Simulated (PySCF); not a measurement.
Computed IR spectrum (relative IR intensity) of a molecule C3H4N2. Geometry: r2SCAN-D4/def2-SVP. The values are those of a single conformer. Level of theory: r2SCAN-D4/def2-SVP run with PySCF. No scaling factor is applied to the harmonic values.

```json
[
 {"ν (cm⁻¹)": "560", "relative intensity": "100"},
 {"ν (cm⁻¹)": "653", "relative intensity": "17"},
 {"ν (cm⁻¹)": "691", "relative intensity": "2.6"},
 {"ν (cm⁻¹)": "725", "relative intensity": "34"},
 {"ν (cm⁻¹)": "799", "relative intensity": "36"},
 {"ν (cm⁻¹)": "867", "relative intensity": "5.1"},
 {"ν (cm⁻¹)": "903", "relative intensity": "11"},
 {"ν (cm⁻¹)": "943", "relative intensity": "3.0"},
 {"ν (cm⁻¹)": "1073", "relative intensity": "29"},
 {"ν (cm⁻¹)": "1093", "relative intensity": "38"},
 {"ν (cm⁻¹)": "1138", "relative intensity": "5.1"},
 {"ν (cm⁻¹)": "1194", "relative intensity": "4.3"},
 {"ν (cm⁻¹)": "1386", "relative intensity": "10"},
 {"ν (cm⁻¹)": "1442", "relative intensity": "12"},
 {"ν (cm⁻¹)": "1513", "relative intensity": "20"},
 {"ν (cm⁻¹)": "1560", "relative intensity": "15"},
 {"ν (cm⁻¹)": "3241", "relative intensity": "6.6"},
 {"ν (cm⁻¹)": "3642", "relative intensity": "72"}
]
```

Task: Which structure fits?
A. C/N=C\C#N
B. c1cn[nH]c1
C. C1=NCN=C1
D. c1c[nH]cn1

Result: D, c1c[nH]cn1
